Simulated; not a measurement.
Ideal-gas functions of FGeH₅OSi (`[F][GeH2][O][SiH3]`) at 600 K and 1 bar, from a frequency run at PBE0-D4/def2-TZVP.

Molar mass 140.73 g/mol, point group C1 (symmetry number 1), electronic degeneracy 1, moments of inertia 61.59, 270.444, 313.366 u Å². Harmonic wavenumbers (cm⁻¹, unscaled): 32, 59, 100, 253, 531, 588, 650, 702, 722, 742, 801, 854, 951, 959, 984, 1039, 2188, 2210, 2216, 2235, 2240.

Use S(trans) = R[1.5 ln M + 2.5 ln T − 1.1517]; rotational temperatures θ = 24.2544 K / I; S(rot) = R[ln(√π/σ · √(T³/θAθBθC)) + 1.5]; for each mode x = 1.438777 ν̃/T, S = R[x/(eˣ − 1) − ln(1 − e⁻ˣ)] and H = RT x/(eˣ − 1); 1 cm⁻¹ = 0.0119627 kJ/mol; R = 8.31446 J/(mol·K).

**Question.** By hand: the entropy, in J/(mol·K).

**Answer.** Translation 185.1. Rotation: θ = 0.3938, 0.0897, 0.0774 K, giving 121.5. Vibration, mode by mode: 29.66, 24.58, 20.21, 12.60, 6.85, 6.11, 5.42, 4.90, 4.72, 4.54, 4.06, 3.67, 3.06, 3.01, 2.87, 2.59, 0.27, 0.26, 0.26, 0.25, 0.25, in all 140.1. Electronic 0.0. Sum 446.7 J/(mol·K).

**Question.** By hand: H − E and G − E in kJ/mol, counted from the electronic energy.

**Answer.** Zero-point energy ½ × 21056 × 0.0119627 = 125.9; thermal vibration 38.6; translation, rotation and pV give 4 RT = 20.0. H − E = 184.5 kJ/mol, and G − E = 184.5 − 600 × 446.7/1000 = -83.5 kJ/mol.

Vibration gives 31 % of the entropy, 74.5 J/(mol·K) of it from the modes under 150 cm⁻¹: soft modes count most, and the harmonic formula is weakest for them. The sum counts one conformer and one mirror image; others add a mixing term.

Wall-clock times of runs on this molecule (9 atoms): PBE0-D4/def2-TZVP relaxation, 87 s; PBE0-D4/def2-TZVP vibrational analysis, 96 s. They ran on 4 threads (processor not recorded). The program was a development build.
